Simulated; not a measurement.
A geometry optimisation was started from the structure below. CH6Cl2Si2 (intended: SMILES C[Si]([SiH3])(Cl)Cl), H10 moved onto Si2.

```xyz
11

C     -1.3897    -0.7275    -0.1315
Si    -0.1130     0.6334    -0.1580
Si     1.8758    -0.2064     0.4097
Cl    -0.6537     2.1265     1.2061
Cl    -0.0006     1.4497    -2.0824
H     -2.3787    -0.3118    -0.4134
H     -1.1012    -1.5188    -0.8535
H     -1.4471    -1.1603     0.8883
H      2.8814     0.8660     0.3887
H      0.5339    -0.3707    -1.0149
H      1.7929    -0.7800     1.7609
```
Charge 0, spin multiplicity 1.

**Question.** Describe the outcome of relaxing it with B3LYP (VWN5)/def2-TZVP, restricted.

**Answer.** After 20 energy evaluations the energy has fallen by 98.1 kcal/mol and the intended bonds are there. Against the start: No longer counted as bonds: Si2–H10 (1.47 → 3.17 Å). Newly counted as bonds: Si3–H10 (1.96 → 1.48 Å). The end point (Cs): minimum.

Final geometry:
Bond lengths (Å): C1–Si2 1.864, C1–H6 1.092, C1–H7 1.092, C1–H8 1.092, Si2–Si3 2.351, Si2–Cl4 2.079, Si2–Cl5 2.079, Si3–H9 1.481, Si3–H10 1.484, Si3–H11 1.484; angles (°): Si2–C1–H6 110.3, Si2–C1–H7 110.4, Si2–C1–H8 110.4, H6–C1–H7 108.5, H6–C1–H8 108.5, H7–C1–H8 108.7, C1–Si2–Si3 115.8, C1–Si2–Cl4 108.3, C1–Si2–Cl5 108.4, Si3–Si2–Cl4 108.1, Si3–Si2–Cl5 108.1, Cl4–Si2–Cl5 107.9, Si2–Si3–H9 109.5, Si2–Si3–H10 109.5, Si2–Si3–H11 109.5, H9–Si3–H10 109.6, H9–Si3–H11 109.6, H10–Si3–H11 109.0.

Bonds are judged by distance (1.2 times the sum of covalent radii, 1.32 for bridging hydrogen, 1.5 where pieces are held stiffly; atoms across a flat four-ring of two O, N, S or halogen bridges, and doubly bridged s-block atoms, are not joined).
